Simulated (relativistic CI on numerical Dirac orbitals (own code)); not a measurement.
# Sensitivity of the levels of Sg³⁺ to α and to the nuclear radius

Calculated at this level of theory: Dirac-Coulomb-Breit CI, orbitals from a KLI potential per configuration, valence Slater integrals scaled by 0.85, P86 correlation energy added to each configuration, derivatives by finite differences, QED left out (own radial code, finite nucleus).

Configurations in the expansion (outside the closed core [Rn] 5f14): 6d3, 6d2 7s, 6d2 7p, 6d 7s 7p, 6d2 6f, 6d2 7d, 6d 7s2, 7s2 7p, 6f 7s2, 7s2 7d, 6d 6f2, 6f2 7s, 6f2 7p, 6f3, 6f2 7d. Double excitations out of closed p, d and f shells are left out; levels of such configurations are missing from the list, as are those of other unlisted configurations, and high levels can miss mixing partners.

With x = (α/α₀)² − 1 an excitation energy changes as ω = ω₀ + qx; K = 2q/ω₀ is the relative enhancement. Terms are leading LS components, so labels can repeat. The field-shift factor is F = δν/δ⟨r²⟩ for the transition from the lowest level.

Lowest level 6d3 4F_3/2.

| Level | ω₀ (cm⁻¹) | q (cm⁻¹) | K | F (GHz/fm²) |
| --- | --- | --- | --- | --- |
| 6d2 7s 4F_3/2 | 5458.2 | -63350 | -23.2 | 388 |
| 6d3 4F_5/2 | 7238.7 | -29920 | -8.27 | 211 |
| 6d3 4F_5/2 | 8761.6 | -20980 | -4.79 | 158 |
| 6d3 2P_3/2 | 10784.0 | 1658 | 0.307 | 39.6 |
| 6d3 2P_1/2 | 11505.2 | -2460 | -0.428 | 62.1 |
| 6d3 4F_7/2 | 12417.7 | 23630 | 3.81 | -76.6 |
| 6d3 2G_9/2 | 14393.9 | 21140 | 2.94 | -65.3 |
| 6d2 7s 4F_7/2 | 16067.6 | -67970 | -8.46 | 471 |
| 6d2 7s 4F_5/2 | 17988.9 | -55350 | -6.15 | 398 |
| 6d 7s2 2D_3/2 | 18977.9 | -62370 | -6.57 | 438 |
| 6d2 7s 4P_1/2 | 19481.3 | -66270 | -6.8 | 428 |
| 6d3 2G_7/2 | 20690.1 | 16070 | 1.55 | -0.785 |
| 6d2 7s 4F_9/2 | 22295.0 | -57380 | -5.15 | 451 |

For a near-neutral ion this model can misplace configurations by up to about 10,000 cm⁻¹ (more where the count of f electrons changes) and terms by 10 to 25 % of their spread. Rates follow the energies as ν³ (E1, M1) or ν⁵ (E2), so they and the lifetimes can be off by large factors. The fine structure of a lone outer electron comes out too small, for d and f at times inverted, and misplaced configurations move strength between like terms.
